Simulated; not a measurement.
Results of a calculation; reference values are marked as such.
All-electron atom: the berkelium ion Bk3+ in [Hg] 5f9 6p5 (not the ground configuration). Level of theory: Dirac Kohn-Sham, LDA (Slater exchange, Perdew-Wang correlation), spin-unpolarised, spherical densities, finite nucleus; open shells are shared between the two j in proportion to 2j + 1; Fermi nuclear charge, rms radius 5.82 fm (estimated from 0.836 A^(1/3) + 0.57 fm) (a radial shooting solver on a logarithmic mesh with Libxc functionals). Some entries of the table are withheld. Estimate them.

orbital     occ.  eigenvalue (eV)  <1/r> (bohr^-1)  <r> (bohr)
1s1/2          2        -131631.7            134.9     0.01261
2s1/2          2        -25115.08            34.55     0.05206
2p1/2          2        -24303.27            34.59     0.04178
2p3/2          4        -19312.29            24.23     0.05271
3s1/2          2        -6465.218            12.49      0.1359
3p1/2          2        -6086.158            12.42      0.1271
3p3/2          4        -4920.398            9.673      0.1467
3d3/2          4        -4316.050            9.581      0.1261
3d5/2          6        -4086.757            9.058      0.1318
4s1/2          2        -1715.214            5.365      0.2939
4p1/2          2        -1540.017            5.263      0.2910
4p3/2          4        -1227.776            4.315      0.3290
4d3/2          4        -948.2470            4.143      0.3235
4d5/2          6        -891.9065            3.958      0.3346
4f5/2          6        -523.3057              (1)      0.3190
4f7/2          8        -507.9737              (2)      0.3244
5s1/2          2        -409.7542            2.425      0.6017
5p1/2          2        -338.5457            2.315      0.6214
5p3/2          4        -259.5208            1.953      0.7023
5d3/2          4        -154.8109            1.733         (3)
5d5/2          6        -143.0646            1.659         (4)
6s1/2          2         -81.0716            1.015       1.323
6p1/2    1.66667         -59.9110           0.9042       1.466
6p3/2    3.33333         -47.0943           0.7561       1.704
5f5/2    3.85714         -31.1278            1.139         (5)
5f7/2    5.14286         -29.6019            1.106         (6)

Answer. 
(1) 4f5/2 <1/r> (bohr^-1): 3.712
(2) 4f7/2 <1/r> (bohr^-1): 3.643
(3) 5d3/2 <r> (bohr): 0.7742
(4) 5d5/2 <r> (bohr): 0.8024
(5) 5f5/2 <r> (bohr): 1.169
(6) 5f7/2 <r> (bohr): 1.204

The calculation behind this took 0.19 s on one thread of Arm Neoverse V2. The host was shared with other jobs, which can slow a run.
